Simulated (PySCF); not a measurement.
Computed IR spectrum (relative IR intensity) of a molecule C6H13O, multiplicity 2. Geometry: PBE-D3(BJ)/def2-SVP. Other conformers were not sampled. All values below come from PBE-D3(BJ)/def2-SVP run with PySCF. Harmonic, unscaled wavenumbers; measured fundamentals usually lie a few per cent lower.

Lines under 2 % of the strongest are left out, and lines within 2 cm⁻¹ are merged.

| ν (cm⁻¹) | relative intensity |
|---|---|
| 268 | 67 |
| 293 | 4.4 |
| 393 | 2.2 |
| 423 | 5.1 |
| 588 | 3.8 |
| 860 | 3.5 |
| 917 | 11 |
| 966 | 6.8 |
| 982 | 4.3 |
| 1051 | 14 |
| 1082 | 41 |
| 1199 | 35 |
| 1236 | 5.3 |
| 1278 | 6.6 |
| 1311 | 5.3 |
| 1314 | 12 |
| 1331 | 5.4 |
| 1337 | 3.1 |
| 1363 | 22 |
| 1382 | 4.2 |
| 1389 | 4.9 |
| 1396 | 2.9 |
| 1409 | 4.5 |
| 1412 | 2.4 |
| 2860 | 32 |
| 2869 | 100 |
| 2922 | 34 |
| 2959 | 12 |
| 2977 | 14 |
| 2993 | 17 |
| 3009 | 13 |
| 3038 | 17 |
| 3046 | 17 |
| 3065 | 13 |
| 3706 | 11 |

Problem. Identify the compound among the candidates.
A. CC(C)[CH]C(C)O
B. C[C](C)CC(C)O
C. C[C](O)CC(C)C
D. [CH2]C(O)CC(C)C

Solution. B, C[C](C)CC(C)O
